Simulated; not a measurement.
Values are calculated unless marked as measured or tabulated.
The flerovium anion Fl- inside a hard spherical wall (all orbitals vanish at R), configuration held at [Rn] 5f14 6d10 7s2 7p3 and not refilled when levels cross. Level of theory: scalar-relativistic Kohn-Sham, PBEsol, spin-unpolarised, spherical densities, point nucleus (a radial shooting solver on a logarithmic mesh with Libxc functionals). Eigenvalues in eV, with the zero of energy where the potential of the charges vanishes at infinity; a dash marks a level that is unbound or too diffuse for the functional's potential to be trusted. A positive occupied level is held by the wall or, in an anion where self-interaction has pushed it up, behind a barrier. The pressure on the wall is -dE/dV.

R (bohr)  E (hartree)  kinetic (hartree)    e(6p)    e(6d)    e(7s)   e(7p)  e(7d, empty)  e(6f, empty)  pressure (GPa)
20        -49424.7223          68198.275  -72.436  -12.096  -10.896   1.098         2.500         3.019        0.000589
15        -49424.7210          68198.279  -72.248  -11.909  -10.712   1.245         3.468         4.475         0.00632
5         -49424.3238          68199.730  -65.320   -5.218   -4.583   8.687        20.741        23.463            34.4
4         -49423.5775          68202.897  -59.849   -0.224    0.321  16.642        35.694        33.575             202
3.5       -49422.5227          68207.437  -54.306    4.849    5.853  25.607        50.994        42.552             591
3         -49420.0086          68217.994  -44.659   14.098   17.067  43.441        78.784        57.683            2010
2.5       -49413.2124          68245.130  -27.080   32.812   42.952  83.141        134.38        86.565            8320
2         -49391.5904          68325.930    9.351   77.187   113.71  183.48        260.74        151.41           44800
1.5       -49303.6048          68630.720   116.84   216.63   352.58  486.83        610.41        335.52          368000

Cost: 9 timed runs behind this took 0.26 to 0.31 s of wall time each (median 0.27 s), on one thread (processor not recorded).
